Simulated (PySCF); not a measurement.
In(H)(vinyl)2 (C4H7In), SMILES C=[CH][InH][CH]=C.

The structure is a stationary point at B3LYP-D3(BJ)/def2-SVP. The structure was generated by enumeration; whether it is a known compound was not checked. The def2 effective core potentials stand for the cores of In; spin–orbit coupling is left out. The values are those of a single conformer.

Vertical ionisation energy (IE) and electron affinity (EA) in eV. Rows of orbital energies are one-electron estimates. Where ΔSCF, EOM or ADC give a negative EA the extra electron is unbound and the value depends on the basis.

| level | IE | EA |
|---|---|---|
| −ε(HOMO), −ε(LUMO), CAM-B3LYP/def2-TZVP (PySCF) | ? | ? |
| −ε(HOMO), −ε(LUMO), PBE/def2-TZVP (PySCF) | 6.18 | 2.49 |

**Question.** Complete the blanks. (An estimate is asked for; the answer gives what the named calculation found.)

**Answer.** 
- −ε(HOMO), −ε(LUMO), CAM-B3LYP/def2-TZVP (PySCF), IE: 8.69
- −ε(HOMO), −ε(LUMO), CAM-B3LYP/def2-TZVP (PySCF), EA: 0.84
